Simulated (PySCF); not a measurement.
Geometry (Å), atoms numbered from 1 in this order:
```xyz
17

Zr   -0.1401    0.3362   -1.5853
C     0.0901   -0.4181    0.7754
C     0.7029   -1.7390    1.0367
O     0.0784   -2.7412    1.2563
O     2.0391   -1.6867    0.9920
C    -1.3025   -0.2147    0.5729
C    -1.5068    1.1599    0.3490
C    -0.2444    1.8138    0.4209
C     0.7412    0.8427    0.6968
H     2.3619   -2.5854    1.1599
H    -2.0488   -1.0080    0.5700
H    -2.4600    1.6408    0.1343
H    -0.0693    2.8796    0.2735
H     1.8114    1.0085    0.8026
Cl    2.0378    0.9022   -2.2716
Cl   -1.5392    1.6917   -2.8962
Cl   -0.5804   -1.8825   -2.2269
```

Geometry: PBE0-D3(BJ)/def2-SVP; GIAO shifts from PySCF 2.14.0 with density-fitted response routines, gas phase, scalar relativity only through the core potential, averaged over equivalent atoms.

At KT2/pcSseg-1 (def2-TZVP on Zr) (273 basis functions, 2.1 min wall time on 1 thread of an Arm Neoverse V1, shared host):
| atoms | δ (ppm) |
| --- | --- |
| C3 | 153.7 |
| C6/C9 | 114.5 |
| C2 | 113.8 |
| C7/C8 | 112.7 |
| O4 | 398.9 |
| O5 | 206.3 |
| H11/H14 | 7.06 |
| H12/H13 | 6.44 |
| H10 | 5.70 |
| Cl15/Cl16/Cl17 | 527.1 |

Scale: TMS for ¹³C (183.22 ppm) and ¹H (31.18 ppm); ¹⁷O (330.66 ppm) against H2O; ³⁵Cl (942.74 ppm) against HCl (reference shieldings calculated alike).

Q: Estimate the result of repeating the calculation with PBE0/pcSseg-1 (def2-TZVP on Zr).

A: 
| atoms | δ at PBE0/pcSseg-1 (def2-TZVP on Zr) | change |
| --- | --- | --- |
| C3 | 164.1 | +10.4 |
| C6/C9 | 124.7 | +10.2 |
| C2 | 122.2 | +8.4 |
| C7/C8 | 121.9 | +9.2 |
| O4 | 428.5 | +29.6 |
| O5 | 205.8 | -0.5 |
| H11/H14 | 7.33 | +0.27 |
| H12/H13 | 6.63 | +0.19 |
| H10 | 6.04 | +0.34 |
| Cl15/Cl16/Cl17 | 490.2 | -36.9 |

Referencing at the same level of theory: ¹³C (184.41 ppm), ¹H (31.27 ppm) against TMS; ¹⁷O (334.56 ppm) vs H2O; HCl for ³⁵Cl (943.27 ppm).

The largest change is at Cl15/Cl16/Cl17 (chlorine bonded to Zr). Cost: 273 basis functions, 110 s wall time on 1 thread of an Arm Neoverse V1, shared host. The order of the carbon signals is the same at both levels.

Zr is described by an effective core potential, so it has no shielding of its own here; spin–orbit effects on the atoms bonded to it, which can be large, are absent, and the values of these neighbours are rough. The averaged Cl atoms aren't alike in the static structure (σ from 396 to 435 ppm); the average presumes fast exchange among these sites. Unscaled 17O shifts of doubly bonded oxygen tend to come out too high, by tens of ppm or more. Experimental scales use liquid or dissolved standards, which lie at an offset from isolated H2O (liquid H2O: subtract about 36 ppm).
